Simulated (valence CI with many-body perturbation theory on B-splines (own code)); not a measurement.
Level structure of Rn3+

Level of theory: relativistic CI+MBPT: five valence electrons over a frozen Dirac-Fock core [Xe] 4f14 5d10, radial functions for each j: 9 s, 9 p, 8 d, 6 f, 3 g, 1 h, with the one-electron correlation potential Σ1, the two-electron term Σ2, the three-electron term Σ3, Breit, model QED; selected CI, second order for the rest, scaled by the run's own slope (own B-spline code, finite nucleus).

No measured spectrum was set against this ion. As an estimate, levels hold to about 250 cm⁻¹ or 0.2 % of their energy and the worst to 1 %, as in measured heavy ions of charge 2 to 7; those with d or f electrons hold less well. Among the levels kept, up to 1500 cm⁻¹ of a level comes from second order outside the variational space, and about a tenth of that is noise between levels of different J, which matters for small intervals.

Levels 1 to 34 of 34, with energies above the lowest level, (6s^2 6p1/2^2 6p3/2) J=3/2. "Leading %" is the weight of the configuration and term that name the level; weights of strongly mixed levels are sums over their largest components and can fall short, so below about 35 % the name and the second component can differ from the true leading terms, or belong to a minority configuration. In the jj column 3d3/2^4 stands for four electrons in 3d with j = 3/2. Lifetimes count E1, E2, E3, M1 and M2 decay at the calculated energies, and are blank where another channel may lead or the interval is too uncertain; long ones can be off by a factor of two.

```
No.  Configuration  Term    J  E (cm⁻¹)  Leading %  Lifetime     Second component      g                     Leading jj
  1        6s2 6p3   4S°  3/2       0.0         40               37 % 6s2 6p3 2P°  1.488      6s^2 6p1/2^2 6p3/2 (93 %)
  2        6s2 6p3   2D°  3/2     30365         49   1.64 ms     45 % 6s2 6p3 4S°  1.374      6s^2 6p1/2 6p3/2^2 (94 %)
  3        6s2 6p3   2D°  5/2     37086         96   6.66 ms                       1.200      6s^2 6p1/2 6p3/2^2 (96 %)
  4        6s2 6p3   2P°  1/2     47016         96   1.31 ms                       0.665      6s^2 6p1/2 6p3/2^2 (96 %)
  5        6s2 6p3   2P°  3/2     78356         57    471 μs     26 % 6s2 6p3 2D°  1.274            6s^2 6p3/2^3 (94 %)
  6     6s2 6p2 6d    4F  3/2    118962         38   3.72 ns   20 % 6s2 6p2 6d 2D  0.805      6s^2 6p1/2^2 6d3/2 (89 %)
  7         6s 6p4    4P  5/2    122161         35   1.16 ns   18 % 6s2 6p2 6d 4P  1.399      6s^2 6p1/2^2 6d5/2 (47 %)
  8     6s2 6p2 7s    4P  1/2    126786         52    287 ps   21 % 6s2 6p2 7s 2S  2.071         6s^2 6p1/2^2 7s (92 %)
  9         6s 6p4    4P  5/2    133017         34    341 ps   20 % 6s2 6p2 6d 4F  1.299      6s^2 6p1/2^2 6d5/2 (41 %)
 10         6s 6p4    4P  3/2    141856         28   1.37 ns   18 % 6s2 6p2 6d 4F  1.180      6s 6p1/2^2 6p3/2^2 (45 %)
 11         6s 6p4    4P  1/2    143489         44   1.28 ns       27 % 6s 6p4 2S  2.350      6s 6p1/2^2 6p3/2^2 (60 %)
 12     6s2 6p2 6d    2F  5/2    151602         48   2.94 ns   42 % 6s2 6p2 6d 4F  0.962  6s^2 6p1/2 6p3/2 6d3/2 (91 %)
 13     6s2 6p2 6d    4D  1/2    152374         66   1.69 ns   20 % 6s2 6p2 6d 2P  0.315  6s^2 6p1/2 6p3/2 6d3/2 (89 %)
 14     6s2 6p2 6d    2P  3/2    152415         26   1.10 ns   22 % 6s2 6p2 6d 4F  1.061  6s^2 6p1/2 6p3/2 6d3/2 (69 %)
 15     6s2 6p2 6d    4D  3/2    153793         23    702 ps   19 % 6s2 6p2 6d 4P  1.345  6s^2 6p1/2 6p3/2 6d5/2 (54 %)
 16     6s2 6p2 6d    4F  7/2    154431         66   7.38 ns   22 % 6s2 6p2 6d 4D  1.258  6s^2 6p1/2 6p3/2 6d5/2 (82 %)
 17     6s2 6p2 7p   4D°  1/2    156396         43   1.75 ns  36 % 6s2 6p2 7p 2P°  0.673      6s^2 6p1/2^2 7p1/2 (94 %)
 18     6s2 6p2 6d    2F  7/2    156715         46   17.9 ns   26 % 6s2 6p2 6d 4D  1.175  6s^2 6p1/2 6p3/2 6d3/2 (64 %)
 19     5f 6s2 6p2   4G°  5/2    156760         41   5.20 ns  21 % 5f 6s2 6p2 2F°  0.820      5f5/2 6s^2 6p1/2^2 (92 %)
 20     6s2 6p2 6d    2D  5/2    158163         20    418 ps   17 % 6s2 6p2 6d 2F  1.178  6s^2 6p1/2 6p3/2 6d5/2 (79 %)
 21     6s2 6p2 7s    4P  3/2    159641         83    500 ps    8 % 6s2 6p2 7s 2P  1.673     6s^2 6p1/2 6p3/2 7s (91 %)
 22     6s2 6p2 7s    2P  1/2    159812         47    513 ps   24 % 6s2 6p2 7s 4P  1.117     6s^2 6p1/2 6p3/2 7s (71 %)
 23     5f 6s2 6p2   2F°  7/2    159987         23   6.33 ns  20 % 5f 6s2 6p2 4G°  1.147      5f7/2 6s^2 6p1/2^2 (91 %)
 24     6s2 6p2 6d    4F  9/2    160315         49   73.0 ms   47 % 6s2 6p2 6d 2G  1.225  6s^2 6p1/2 6p3/2 6d5/2 (93 %)
 25     6s2 6p2 7s    2D  3/2    163944         35   1.02 ns   24 % 6s2 6p2 7s 2P  1.043     6s^2 6p1/2 6p3/2 7s (59 %)
 26     6s2 6p2 7s    2D  5/2    164416         35    343 ps   26 % 6s2 6p2 7s 4P  1.352     6s^2 6p1/2 6p3/2 7s (60 %)
 27     6s2 6p2 6d    4P  5/2    165824         20   67.7 ps   17 % 6s2 6p2 7s 4P  1.376     6s^2 6p1/2 6p3/2 7s (31 %)
 28     6s2 6p2 7p   4D°  3/2    167379         26   1.02 ns  21 % 6s2 6p2 7p 2P°  1.336      6s^2 6p1/2^2 7p3/2 (94 %)
 29     6s2 6p2 6d    4P  3/2    170790         29   43.7 ps   17 % 6s2 6p2 6d 2P  1.381  6s^2 6p1/2 6p3/2 6d3/2 (62 %)
 30     6s2 6p2 6d    2G  7/2    171213         41    137 ps   39 % 6s2 6p2 6d 2F  1.064  6s^2 6p1/2 6p3/2 6d5/2 (72 %)
 31     6s2 6p2 6d    2P  1/2    171334         36   60.7 ps   24 % 6s2 6p2 6d 4P  1.320  6s^2 6p1/2 6p3/2 6d3/2 (48 %)
 32     6s2 6p2 6d    2F  5/2    172344         35   77.0 ps   33 % 6s2 6p2 6d 2D  1.128  6s^2 6p1/2 6p3/2 6d5/2 (44 %)
 33         6s 6p4    2D  3/2    172905         21    134 ps   17 % 6s2 6p2 6d 4D  1.097        6s 6p1/2 6p3/2^3 (30 %)
 34     6s2 6p2 6d    2S  1/2    174740         29   80.5 ps       19 % 6s 6p4 4P  1.798  6s^2 6p1/2 6p3/2 6d5/2 (36 %)
```

The ionisation energy to 6s2 6p2 3P_0 of the next ion comes out as 38.167 eV (NIST: 36.9 ± 1.7 eV (theoretical)). All 34 levels together are meant to be complete up to 178241 cm⁻¹.

The calculation behind this needed 4.1 min of wall time on one thread of Arm Neoverse V2. The host was shared with other jobs.
